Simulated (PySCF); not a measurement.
Geometry (Å), atoms numbered from 1 in this order:
```xyz
20

Si    3.512    0.869    0.050
Si    2.018   -0.940   -0.019
N     0.402   -0.316   -0.092
C    -0.762   -1.087   -0.480
C    -1.786   -0.023   -0.906
C    -1.334    1.265   -0.186
C    -0.092    0.847    0.615
H     3.195    1.846   -1.039
H     3.433    1.587    1.362
H     4.917    0.387   -0.132
H     2.239   -1.767   -1.246
H     2.313   -1.837    1.156
H    -0.515   -1.798   -1.284
H    -1.163   -1.680    0.369
H    -1.759    0.116   -1.997
H    -2.811   -0.321   -0.642
H    -2.113    1.687    0.465
H    -1.066    2.040   -0.919
H    -0.378    0.604    1.661
H     0.671    1.641    0.667
```

Geometry: PBE0-D3(BJ)/def2-SVP; GIAO shifts from PySCF, gas phase, non-relativistic, averaged over equivalent atoms.

At wB97X-D/pcSseg-1 (198 basis functions, 40 s wall time on 1 thread of an Arm Neoverse V1, shared host):
| atoms | δ (ppm) |
| --- | --- |
| Si2 | -50.4 |
| Si1 | -106.9 |
| N3 | 35.3 |
| C4/C7 | 51.9 |
| C5/C6 | 26.9 |
| H11/H12 | 4.76 |
| H8/H9/H10 | 3.51 |
| H13/H14/H19/H20 | 2.71 |
| H15/H16/H17/H18 | 1.58 |

References, each an isolated molecule treated in the same way: TMS for $^{29}$Si (σref 352.93), $^{13}$C (σref 184.54), $^{1}$H (σref 31.38); NH3 for $^{15}$N (σref 263.98).

Question: Predict the values at PBE0/pcSseg-1 on the same geometry.

Answer: 
| atoms | δ at PBE0/pcSseg-1 | change |
| --- | --- | --- |
| Si2 | -50.8 | -0.4 |
| Si1 | -108.6 | -1.7 |
| N3 | 40.6 | +5.3 |
| C4/C7 | 52.5 | +0.6 |
| C5/C6 | 26.9 | +0.0 |
| H11/H12 | 4.89 | +0.13 |
| H8/H9/H10 | 3.53 | +0.02 |
| H13/H14/H19/H20 | 2.75 | +0.04 |
| H15/H16/H17/H18 | 1.60 | +0.02 |

δ = σ(ref) − σ, references computed at the same level: $^{29}$Si (σref 351.99), $^{13}$C (σref 184.41), $^{1}$H (σref 31.27) against TMS; $^{15}$N (σref 265.67) vs NH3.

The largest change is at N3 (nitrogen bonded to 2 C, Si, in a 5-membered ring). Cost: 198 basis functions, 31 s wall time on 1 thread of an Arm Neoverse V1, shared host.

Experimental scales use liquid or dissolved standards, which lie at an offset from isolated NH3 (liquid NH3: subtract about 20 ppm).
